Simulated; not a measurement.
Reactions of C5H7NO, SMILES `Cc1cc(C)on1`.

Calculated with an electronic-structure code (gas phase, PBE0-D4/def2-TZVP geometries, no zero-point term in ΔE). CBS: MP2 limit from def2 TZ/QZ plus the TZ coupled-cluster correction, frozen cores. This one scheme is used for every species, atoms too. Functionals use def2-TZVPP. Open shells (•) are unrestricted, without spin–orbit coupling. Spin–orbit coupling would lower the free atoms: a little for C, O. Elements past krypton have def2 core potentials. For Br, In, Sn outer-core shells are correlated without core-valence functions, so the limit isn't a true one: a few kJ/mol of doubt a bond, and 10 to 20 or more in all where bonds break to atoms. Scalar relativity is left out up to krypton. Each species was taken in one conformer, which may not be the lowest.

| reaction | PBE-D4 (kJ/mol) | ωB97M-V (kJ/mol) |
| --- | --- | --- |
| `Cc1cc(C)on1` + `[NH2][InH][Br]` → `[CH3][In]([NH2])[Br]` + `Cc1ccon1` | -3 | -3 |
| `Cc1cc(C)on1` + `[AlH2][NH][AlH2]` → `C[N]([AlH2])[AlH2]` + `Cc1ccon1` | 77 | 81 |
| `Cc1cc(C)on1` → `[CH2]` (triplet) + `Cc1ccno1` | 462 | 458 |
| `Cc1cc(C)on1` + `O[SiH2]N[SiH3]` → `CN([SiH3])[SiH2]O` + `Cc1ccno1` | 60 | 62 |
| `Cc1cc(C)on1` → 5 C• + 7 H• + N• + O• | 6318 | 6094 |
| `Cc1cc(C)on1` + H₂ → `Cc1ccon1` + CH₄ | -41 | -44 |
| `Cc1cc(C)on1` + H₂ → `Cc1ccno1` + CH₄ | -45 | -48 |
| `Cc1cc(C)on1` → `[CH2]` (triplet) + `Cc1ccon1` | 467 | 462 |
| `Cc1cc(C)on1` + `C[NH][SnH2][OH]` → `C[NH][SnH2][O]C` + `Cc1ccno1` | 78 | 79 |

(1) Give the CCSD(T)/CBS values in the same order. (Best estimate.)

Largest T1 diagnostic: 0.015, for `Cc1ccon1`.

Answers

(1) The calculation gave: -10, 81, 455, 63, 6051, -44, -48, 459, 79 kJ/mol.

Wall-clock times of runs on species here (2 to 14 atoms): PBE-D4/def2-TZVPP single point (14 runs), 0.1 to 7 s each on 2 to 4 threads, plus one NVIDIA H100 GPU for 3 of the runs; PBE0-D4/def2-TZVP vibrational analysis (10 runs), 0.15 s to 3.5 min each on 2 to 4 threads, plus one NVIDIA H100 GPU for one of the runs. They ran on various AMD EPYC, Arm Neoverse and Intel Xeon processors (where recorded). Some hosts and some GPUs were shared with other jobs. The program was a development build.
